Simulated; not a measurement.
`N[Si](O)(Cl)Br` + `C=C` → `C=C[Si](N)(O)Cl` + HBr  (formal exchange of groups at the Si–Br bond)

Calculated with an electronic-structure code (gas phase, PBE0-D4/def2-TZVP geometries, no zero-point term in ΔE). CBS: MP2 limit from def2 TZ/QZ plus the TZ coupled-cluster correction, frozen cores. This one scheme is used for every species. For Br outer-core shells are correlated without core-valence functions, which leaves a few kJ/mol of doubt a bond. Scalar relativity is left out up to krypton. One conformer a species, not always the lowest.

| species | MP2/def2-QZVPP energy (Eh) |
| --- | --- |
| `N[Si](O)(Cl)Br` | -3453.69193 |
| `C=C` | -78.42544 |
| `C=C[Si](N)(O)Cl` | -958.42453 |
| HBr | -2573.65765 |

Work out ΔE.

ΔE = (-958.42453) + (-2573.65765) − (-3453.69193) − (-78.42544) = 0.03519 Eh = +92.4 kJ/mol. CCSD(T)/CBS gives +89.8 kJ/mol.

Largest T1 diagnostic among the species: 0.011.

In def2-TZVPP, CCSD(T) changes the Hartree–Fock value by −11.9 kJ/mol (the triples alone add −1.3 kJ/mol) and MP2 changes it by −6.5 kJ/mol.

Wall-clock times of runs on species here: PBE0-D4/def2-TZVP vibrational analysis (3 runs), 3.5 to 64 s each. They ran on 2 threads of AMD EPYC 7R13, plus one NVIDIA H100 GPU for one of the runs. Shared hosts and GPUs; development build.
